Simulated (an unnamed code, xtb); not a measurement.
PBE against PBE0 for H4OSi3, multiplicity 1. Each level is taken at its own relaxed geometries (xtb for GFN2-xTB; the unnamed code for the rest; where no basis is named, def2-TZVP; correlated levels with the program's default frozen cores; DFT functionals carry a dispersion term only where D3 is named).

The structure compared is the lowest at PBE0 among those that both levels reach and that pass the checks made (modes over 15 cm⁻¹, clear bonding, no singlet with degenerate open orbitals and, where defined, T1 under 0.022 for singlets or 0.03 for open shells and <S²> within 0.1 of the pure value). Its geometry at PBE0:

```xyz
8

Si    -1.3149     0.0371     0.0413
O      1.8922    -0.9200     0.5065
Si     2.4932    -1.0686    -1.0327
Si     0.9789     0.3996    -0.1813
H     -2.0365     1.1298    -0.6665
H     -1.7622     0.0146     1.4612
H     -1.6705    -1.2612    -0.5922
H      1.4197     1.6688     0.4637
```
Charge 0, spin multiplicity 1.

```csv
quantity,GFN2-xTB,PBE,PBE0,MP2,PBE − PBE0
[SiH3][Si]1=[SiH]O1 (C1) above [SiH3][Si@H]1O[Si]1 (C1) (kcal/mol),-,22.5,24.7,-,-2.1
O=[Si]1[SiH2][SiH2]1 (C2) above [SiH3][Si@H]1O[Si]1 (C1) (kcal/mol),-,20.3,23.6,24.4,-3.3
shortest O–Si bond (Å),1.615,1.679,1.659,1.671,+0.020
longest O–Si bond (Å),1.830,1.779,1.746,1.765,+0.033
mean Si–H bond (Å),1.474,1.499,1.489,1.481,+0.010
mean Si–Si bond (Å),2.283,2.320,2.304,2.311,+0.016
highest mode (cm⁻¹),2191,2164,2225,2287,-60
harmonic zero-point energy (kcal/mol),22.26,22.98,23.87,24.42,-0.89
```

A dash: that level gave no like point that passes the checks.

Energy differences are electronic, without zero-point terms. The ab initio and DFT runs are restricted. MP2 started from a stationary point reached with PBE0/def2-TZVP. Only some starts were tried; other isomers or loose complexes may lie lower. Modes are matched by rank, not by symmetry. 

PBE0 is itself an approximate functional, so these are differences between two approximations. Differences are taken before rounding.
Bonds are judged by distance (1.2 times the sum of covalent radii, 1.32 for bridging hydrogen, 1.5 where pieces are held stiffly; atoms across a flat four-ring of two O, N, S or halogen bridges, and doubly bridged s-block atoms, are not joined).
